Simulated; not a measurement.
Species: the gold ion Au2+. Configuration: [Xe] 4f14 5d8.75 6p0.25 (fractional occupations, a model configuration). All-electron calculation, scalar-relativistic Kohn-Sham, SCAN, spin-polarised, spherical densities, finite nucleus; open shells are filled with parallel spins first (spin-orbit coupling, left out, can overturn this in heavy ions); meta-GGA in the generalised Kohn-Sham scheme; Fermi nuclear charge, rms radius 5.4371 fm. Program: a radial shooting solver on a logarithmic mesh with Libxc functionals.

Normalised radial functions P(r) = r R(r), r in bohr:

```
   r/bohr * 4f up, o 5d up (the largest magnitude, 1.44, reaches the edge; | marks zero, & curves that meet)
 0.001368                             &
 0.001855                             &
 0.002513                             &
 0.003434                             &
 0.004654                             &
 0.006307                             &
 0.008548                             &
  0.01168                             &
  0.01583                             &
  0.02145                             &
   0.0293                             *o
  0.03971                             * o
  0.05382                             |* o
  0.07294                             | *  o
  0.09965                             |    *o
   0.1351                             |    o   *
    0.183                             |o             *
   0.2501                        o    |                      *
   0.3389                     o       |                          *
   0.4593                        o    |                         *
   0.6225                             |   o               *
   0.8504                             |           *o
    1.152                             |    *           o
    1.562                             | *            o
    2.134                             *         o
    2.892                             *   o
    3.919                             *o
    5.312                             &
    7.257                             &
    9.835                             &
```

4f up: eigenvalue -105.25 eV, 0 radial nodes, <r> = 0.499 bohr, 90 % of the charge inside 0.801 bohr. 5d up: eigenvalue -29.149 eV, 2 radial nodes at r = 0.193, 0.560 bohr, <r> = 1.48 bohr, 90 % of the charge inside 2.26 bohr.

The calculation behind this needed 0.37 s on one thread of Arm Neoverse N1. The host was shared, so the time is rough.
